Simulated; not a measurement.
Ionisation ladder of mendelevium, from Md to Md9+. Each ion is in the ground configuration listed by NIST, and IE = E(next ion) - E(this ion). Method: scalar-relativistic Kohn-Sham, PBEsol, spin-unpolarised, spherical densities, finite nucleus; Fermi nuclear charge, rms radius 5.89 fm (estimated from 0.836 A^(1/3) + 0.57 fm); computed with a radial shooting solver on a logarithmic mesh with Libxc functionals.

species  configuration  E (hartree)  IE, Delta-SCF (eV)  -e(HOMO) (eV)  HOMO  <r> HOMO (bohr)  IE, NIST (eV)       kind  error (eV)
Md       [Rn] 5f13 7s2  -35600.2268               6.809          4.104    7s             3.79            6.6  semi-emp.      +0.229
Md+      [Rn] 5f13 7s1  -35599.9766              12.653          9.640    7s             3.44           12.4  semi-emp.      +0.253
Md2+         [Rn] 5f13  -35599.5116              28.000         20.359    5f             1.08           24.3  semi-emp.      +3.700
Md3+         [Rn] 5f12  -35598.4826              44.264         35.829    5f             1.03           40.0  semi-emp.      +4.264
Md4+         [Rn] 5f11  -35596.8559              61.915         52.827    5f            0.997             54     theory      +7.815
Md5+         [Rn] 5f10  -35594.5806              80.757         71.101    5f            0.968             76     theory      +4.757
Md6+          [Rn] 5f9  -35591.6128              100.66         90.496    5f            0.943             96     theory        +4.7
Md7+          [Rn] 5f8  -35587.9136              121.53         110.90    5f            0.920            115     theory        +6.4
Md8+          [Rn] 5f7  -35583.4475              143.29         132.23    5f            0.900            144     theory        -0.6
Md9+          [Rn] 5f6  -35578.1818              165.88         153.89    6p             1.31            162     theory        +3.9

Reference values: NIST Atomic Spectra Database (exp. = measured, semi-emp. = semi-empirical, theory = theoretical value adopted there). Errors are taken from the NIST values before rounding. The ionisation energy per charge of the ion left behind rises most, in proportion, at Md2+ ([Rn] 5f13), from 6.327 to 9.333 eV. Against the entries that are not theoretical the mean signed error is +7.9 % and the largest +15.2 %. Spin polarisation and multiplet splitting are left out, so open shells lie too high by an amount that depends on their filling. Spin-orbit splitting is averaged out at the scalar-relativistic level.

Beside tabulated values, note that spin-unpolarised runs miss the spin-polarisation part of the exchange energy of open shells, and scalar-relativistic runs lack spin-orbit coupling.

Timing: 11 timed runs behind this took 0.15 to 2.8 s of wall time each (median 0.17 s), on one thread (processor not recorded).
